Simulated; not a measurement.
**A basis-limit estimate, worked out**

An elementary step of CH$_{9}$NOSi, closed shell (CH₇NSi ([CH3][NH][SiH3]) + H₂O → SiH₄O ([OH][SiH3]) + CH₅N ([CH3][NH2]); Si–N, H–O broken or loosened, Si–O, N–H formed or tightened). “Start” and “end” are the PBE0-D4/def2-TZVP structures reached by relaxing down either side of its saddle point, with the molecules still in contact.

Computed with an electronic-structure code (basis: def2-TZVPP and def2-QZVPP); correlated methods freeze the cores.

Energies in eV:

| quantity | end | start |
| --- | --- | --- |
| Hartree–Fock, triple zeta (X = 3) | -12557.01434 | -12556.72585 |
| Hartree–Fock, quadruple zeta (X = 4) | -12557.50023 | -12557.22000 |
| MP2 correlation, X = 3 | -21.64064 | -21.52214 |
| MP2 correlation, X = 4 | -23.20074 | -23.08386 |
| CCSD(T) correlation, X = 3 | -23.67734 | -23.56289 |

Question: Work out the step energy at the basis limit: extrapolate Hartree–Fock as E(X) = E∞ + A exp(−7.88 √X) and the MP2 correlation as E(X) = E∞ + B X^−2.97 (the exponents that Neese and Valeev fitted for def2-TZVPP and QZVPP), then add CCSD(T) − MP2 in triple zeta.

Answer: Each step is linear, so take the differences first (end − start): Hartree–Fock -0.28849 (X = 3) and -0.28023 (X = 4); MP2 correlation -0.11850 and -0.11688; CCSD(T) correlation -0.11445.
Two points give E∞ = E(4) + w [E(4) − E(3)], with w = 1/(exp(7.88 (2 − √3)) − 1) = 0.1377 for Hartree–Fock and w = 1/((4/3)^2.97 − 1) = 0.7407 for the correlation.
Hartree–Fock: -0.28023 + 0.1377 × 0.00826 = -0.2791 eV.
MP2 correlation: -0.11688 + 0.7407 × 0.00162 = -0.1157 eV.
CCSD(T) − MP2: -0.11445 − (-0.11850) = 0.0040 eV.
Sum: -0.2791 + (-0.1157) + 0.0040 = -0.3908 eV, or -9.01 kcal/mol. Plain CCSD(T) in triple zeta gives -0.4029 eV, so the larger basis shifts the result by 0.0121 eV.

The T1 diagnostic stays at or below 0.011.

The step is the kind of ligand exchange by which a precursor binds to a hydroxyl group, or is hydrolysed, in atomic layer deposition of oxides.

Labels in which every atom is bracketed show which atoms are joined, not bond orders.

For scale, one of the runs: CCSD(T)/def2-TZVPP, 261 basis functions, launched by `dft run in.yaml --threads 4 --pin off --events-out ev --progress --plain --max-ram 9574MiB`. The run took 3.1 min on 4 CPU threads of an Intel Xeon (shared host), with 6.3 GiB of host memory at its peak.
